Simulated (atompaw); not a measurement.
**Pseudopotential generation for Sr (Z = 38): PAW (atompaw), LDA (PW92), scalar-relativistic.**

```
Element                 : strontium
Generator               : atompaw 4.2.0.5
Type                    : PAW
Functional              : LDA (PW92)
Relativity              : scalar-relativistic
Frozen core             : [Kr]
Valence charge          : 2
Reference configuration : 4d0 5s1.5 5p0 (charge +0.5)
Partial waves           : 5s (bound): rc 3.00 bohr; 5s channel at 0.65 Ry: rc 3.00 bohr; 5p (bound, empty): rc 3.00 bohr; 5p channel at 0.25 Ry: rc 3.00 bohr; 4d (bound, empty): rc 3.00 bohr; 4d channel at 0.55 Ry: rc 3.00 bohr
Local potential         : ultrasoft scheme with l = 3 at 0 Ry, radius 2.90 bohr
Core correction         : smooth core density matched at 2.60 bohr
Augmentation charge     : gaussian compensation charge, radius 2.30 bohr; PAW radius 3.00 bohr; waves and projectors: custom rrkj gramschmidtortho
```

(1) Does this generation succeed?

## Answers

(1) No. atompaw 4.2.0.5 stopped with "atompaw: The overlap operator has at least one negative eigenvalue!": the overlap operator built from these waves and projectors is not positive definite.

Cost: the atompaw run behind this lasted 6.7 s of wall time on one thread (processor not recorded).
